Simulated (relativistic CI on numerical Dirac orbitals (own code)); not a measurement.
Calculated levels, Cf23+

Computed by Dirac-Coulomb-Breit CI, separate exchange-only KLI orbitals for each configuration, model QED, unscaled Slater integrals (own radial code, finite nucleus).

Configurations in the expansion (outside the closed core [Kr] 4d10): 4f14.5s2.5p6.5d7, 4f14.5s2.5p6.5d6.5f, 4f14.5s2.5p5.5d8, 4f14.5s2.5p6.5d6.6s, 4f14.5s2.5p6.5d6.5g, 4f14.5s.5p6.5d8, 4f14.5s2.5p5.5d7.5f, 4f14.5s2.5p6.5d6.6p, 4f14.5s2.5p6.5d5.5f.6s, 4f14.5s2.5p6.5d5.6s.6p, 4f14.5s2.5p5.5d7.5g, 4f14.5s2.5p6.5d6.6d, 4f14.5s.5p6.5d7.5f, 4f14.5s2.5p5.5d7.6s, 4f14.5s2.5p6.5d6.7s, 4f14.5s2.5p6.5d6.6f, 4f14.5s2.5p6.5d6.7p, 4f14.5s2.5p6.5d6.8s, 4f14.5s2.5p6.5d6.7f, 4f13.5s2.5p6.5d8, 4f14.5p6.5d8.6p, 4f14.5s2.5p6.5d5.6s2, 4f14.5s2.5p6.5d4.5f.6s2, 4f14.5s2.5p6.5d4.5g.6s2, 4f14.5s2.5p5.5d5.5f.6s2, 4f14.5p6.5d9, 4f14.5p5.5d10, 4f14.5p5.5d9.5f, 4f14.5p6.5d8.6s, 4f14.5p5.5d9.6s, 4f14.5p5.5d8.5f.6s. Double excitations out of closed p, d and f shells are left out; levels of such configurations are missing from the list, as are those of other unlisted configurations, and high levels can miss mixing partners. These lack a partner that the ground configuration has and come out too high: 4f14.5s2.5p5.5d7.5g, 4f13.5s2.5p6.5d8.

The lowest level is 4f14.5s2.5p6.5d7 4F_9/2, with 59 % of that term; Hund's rules for 4f14.5s2.5p6.5d7 give 4F with J = 9/2, in agreement.

```csv
No.,Configuration,Term,J,E (cm⁻¹),%,Landé g,Lifetime (s)
1,4f14.5s2.5p6.5d7,4F,9/2,0,59,1.231,
2,4f14.5s2.5p6.5d7,2P,3/2,25969,49,1.218,
3,4f14.5s2.5p6.5d7,2D,5/2,42764,48,1.230,6.32e-01
4,4f14.5s2.5p6.5d7,4F,7/2,115765,85,1.191,2.47e-05
5,4f14.5s2.5p6.5d7,2H,9/2,131204,36,1.113,3.93e-05
6,4f14.5s2.5p6.5d7,4P,3/2,136249,36,1.022,2.99e-05
7,4f14.5s2.5p6.5d7,4P,5/2,138806,58,1.382,5.14e-05
8,4f14.5s2.5p6.5d7,4P,1/2,143814,52,1.709,3.53e-05
9,4f14.5s2.5p6.5d7,2H,11/2,148130,99,1.089,4.45e-04
10,4f14.5s2.5p6.5d7,2F,7/2,161195,51,1.028,1.75e-04
11,4f14.5s2.5p6.5d7,2F,5/2,169970,62,0.993,9.91e-05
12,4f14.5s2.5p6.5d7,2D,3/2,210106,86,0.792,5.14e-05
13,4f14.5s2.5p6.5d7,4F,5/2,249450,60,1.103,1.21e-05
14,4f14.5s2.5p6.5d7,4P,3/2,255966,37,1.171,1.55e-05
15,4f14.5s2.5p6.5d7,2H,9/2,267461,57,1.003,2.29e-05
16,4f14.5s2.5p6.5d7,2P,1/2,268082,52,1.623,1.98e-05
17,4f14.5s2.5p6.5d7,2F,7/2,273940,46,1.044,2.26e-05
18,4f14.5s2.5p6.5d7,2D,5/2,325697,71,1.167,1.54e-05
19,4f14.5s2.5p6.5d7,2D,3/2,398240,55,0.852,8.14e-06
20,4f14.5s2.5p5.5d8,4G°,11/2,1075109,87,1.255,2.13e-10
21,4f14.5s2.5p5.5d8,2D°,5/2,1085173,51,1.191,9.81e-11
22,4f14.5s2.5p5.5d8,4F°,9/2,1085954,46,1.239,6.30e-11
23,4f14.5s2.5p5.5d8,2P°,1/2,1095533,37,1.186,5.81e-11
24,4f14.5s2.5p5.5d8,2F°,7/2,1098156,48,1.245,1.65e-10
25,4f14.5s2.5p5.5d8,4D°,7/2,1109972,26,1.267,4.58e-11
26,4f14.5s2.5p5.5d8,2P°,3/2,1122421,22,1.318,4.77e-11
27,4f14.5s2.5p6.5d6.5f,4G°,9/2,1134367,22,1.090,2.92e-10
28,4f14.5s2.5p6.5d6.5f,4H°,11/2,1138619,22,1.184,3.78e-10
29,4f14.5s2.5p6.5d6.6s,4F,9/2,1138806,39,1.361,1.06e-07
30,4f14.5s2.5p5.5d8,2D°,5/2,1142064,16,1.204,2.10e-10
31,4f14.5s2.5p6.5d6.5f,4D°,3/2,1152274,27,1.244,1.25e-09
32,4f14.5s2.5p6.5d6.5f,4H°,13/2,1153962,29,1.209,1.91e-07
33,4f14.5s2.5p6.5d6.5f,6D°,5/2,1154096,14,1.254,3.91e-10
34,4f14.5s2.5p6.5d6.5f,4D°,1/2,1154338,54,0.438,9.55e-10
35,4f14.5s2.5p6.5d6.6s,2F,7/2,1155280,27,1.159,3.12e-08
36,4f14.5s2.5p6.5d6.6s,4P,5/2,1158042,41,1.446,6.56e-08
37,4f14.5s2.5p6.5d6.5f,4F°,7/2,1158956,15,1.152,4.38e-11
38,4f14.5s2.5p5.5d8,2P°,3/2,1164276,32,1.251,9.66e-11
39,4f14.5s2.5p6.5d6.6s,2P,3/2,1167893,28,1.151,3.67e-08
40,4f14.5s2.5p6.5d6.5f,4G°,9/2,1168257,18,1.137,1.10e-10
41,4f14.5s2.5p5.5d8,2D°,5/2,1172171,19,1.088,5.60e-11
42,4f14.5s2.5p6.5d6.5f,4F°,7/2,1172934,25,1.111,2.55e-10
43,4f14.5s2.5p6.5d6.5f,4F°,3/2,1175435,21,0.970,7.63e-11
44,4f14.5s2.5p6.5d6.5f,4H°,13/2,1179383,27,1.107,1.29e-07
45,4f14.5s2.5p6.5d6.5f,4I°,15/2,1180019,40,1.209,3.87e-03
46,4f14.5s2.5p6.5d6.5f,4F°,7/2,1180792,23,1.272,2.75e-11
47,4f14.5s2.5p6.5d6.5f,4G°,11/2,1196009,38,1.226,1.61e-08
48,4f14.5s2.5p6.5d6.6s,4P,1/2,1196780,39,2.219,4.96e-08
49,4f14.5s2.5p6.5d6.5f,4F°,9/2,1197804,22,1.186,5.18e-11
50,4f14.5s2.5p6.5d6.5f,4F°,9/2,1200293,25,1.188,2.10e-11
51,4f14.5s2.5p6.5d6.5f,2F°,5/2,1201046,25,1.026,4.47e-11
52,4f14.5s2.5p5.5d8,4G°,9/2,1202434,40,1.159,8.61e-11
53,4f14.5s2.5p5.5d8,4F°,7/2,1203156,30,1.213,9.14e-11
54,4f14.5s2.5p5.5d8,2S°,1/2,1205235,26,1.356,4.77e-11
55,4f14.5s2.5p5.5d8,4D°,5/2,1208298,27,1.144,5.69e-11
56,4f14.5s2.5p6.5d6.5f,4D°,3/2,1210882,30,1.160,1.78e-11
57,4f14.5s2.5p6.5d6.5f,2I°,11/2,1213250,16,1.108,1.13e-11
58,4f14.5s2.5p5.5d8,2D°,3/2,1215179,31,1.031,5.38e-11
59,4f14.5s2.5p6.5d6.5f,4P°,1/2,1220603,25,1.373,1.84e-11
60,4f14.5s2.5p5.5d8,4S°,3/2,1223908,19,1.541,4.28e-11
61,4f14.5s2.5p5.5d8,4P°,5/2,1225789,31,1.338,5.07e-11
62,4f14.5s2.5p6.5d6.5f,4G°,5/2,1227398,15,1.046,2.69e-11
63,4f14.5s2.5p5.5d8,2G°,7/2,1229975,28,1.040,7.43e-11
64,4f14.5s2.5p5.5d8,2G°,7/2,1235491,20,1.087,1.11e-10
65,4f14.5s2.5p5.5d8,4D°,5/2,1236914,26,1.127,3.58e-11
66,4f14.5s2.5p6.5d6.5f,2D°,3/2,1237640,22,1.283,1.31e-11
67,4f14.5s2.5p6.5d6.5f,4G°,7/2,1241649,20,1.102,1.79e-10
68,4f14.5s2.5p6.5d6.5f,6G°,9/2,1243269,24,1.078,1.59e-10
69,4f14.5s2.5p6.5d6.6s,6D,7/2,1244194,65,1.448,1.19e-07
70,4f14.5s2.5p6.5d6.5f,4G°,7/2,1244531,19,1.104,1.73e-11
```

Energies count from the lowest computed level; ° marks odd parity; lifetimes are radiative, by E1, M1, E2, M2, E3 decay to levels of this space only; some are left blank where a channel outside the calculation adds to the decay or the decay crosses a small, uncertain gap.

The mean weight of the leading LS term, summed over parents, in these 70 levels is 37 %, and that of the leading jj configuration (from the same eigenvectors) 75 %, so jj coupling describes them better and the LS labels are nominal.

At this charge energies of transitions that change n are usually good to better than 1 %, and those within a shell (Δn = 0) to a few per cent. Terms inside the open d or f shell come out 10 to 20 % too wide with unscaled integrals.

LS names give the leading component of a level, which can be under half, so a name can repeat, a term be missing and a line seem to break the LS rules.

Run time: the run behind this took 16 s of wall time on one thread of Arm Neoverse V1. The host was shared with other jobs.
